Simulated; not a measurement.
The californium ion Cf40+, configuration [Kr] 4d10 4f12.

Calculated with a radial shooting solver on a logarithmic mesh with Libxc functionals: Dirac Kohn-Sham, BLYP, spin-unpolarised, spherical densities, finite nucleus; open shells fill j = l - 1/2 first; Fermi nuclear charge, rms radius 5.84 fm (estimated from 0.836 A^(1/3) + 0.57 fm).

Energy parts (eV):
total: -876499.67
kinetic: 1117308.02
electron-nucleus: -2213565.22
Hartree: 232875.13
exchange-correlation: -13117.59

Orbitals (lengths in bohr, moments of r in powers of bohr):
| orbital | occ. | eigenvalue (eV) | <1/r> |
|---|---|---|---|
| 1s1/2 | 2 | -136604.6 | 137.8 |
| 2s1/2 | 2 | -27325.62 | 35.39 |
| 2p1/2 | 2 | -26498.64 | 35.43 |
| 2p3/2 | 4 | -21225.90 | 24.54 |
| 3s1/2 | 2 | -8086.075 | 12.81 |
| 3p1/2 | 2 | -7701.431 | 12.74 |
| 3p3/2 | 4 | -6459.483 | 9.846 |
| 3d3/2 | 4 | -5852.542 | 9.748 |
| 3d5/2 | 6 | -5609.429 | 9.206 |
| 4s1/2 | 2 | -3113.476 | 5.605 |
| 4p1/2 | 2 | -2934.888 | 5.509 |
| 4p3/2 | 4 | -2584.150 | 4.528 |
| 4d3/2 | 4 | -2301.535 | 4.375 |
| 4d5/2 | 6 | -2236.495 | 4.188 |
| 4f5/2 | 6 | -1869.977 | 3.979 |
| 4f7/2 | 6 | -1851.171 | 3.910 |

The highest occupied level is 4f7/2 at -1851.2 eV. Summed over all electrons, <r^2> = 3.519 bohr^2, which gives a Langevin (diamagnetic) susceptibility term of -2.79 x 10^-6 cm^3/mol.

Cost: the run behind this needed 0.1 s of wall time on one thread (processor not recorded).
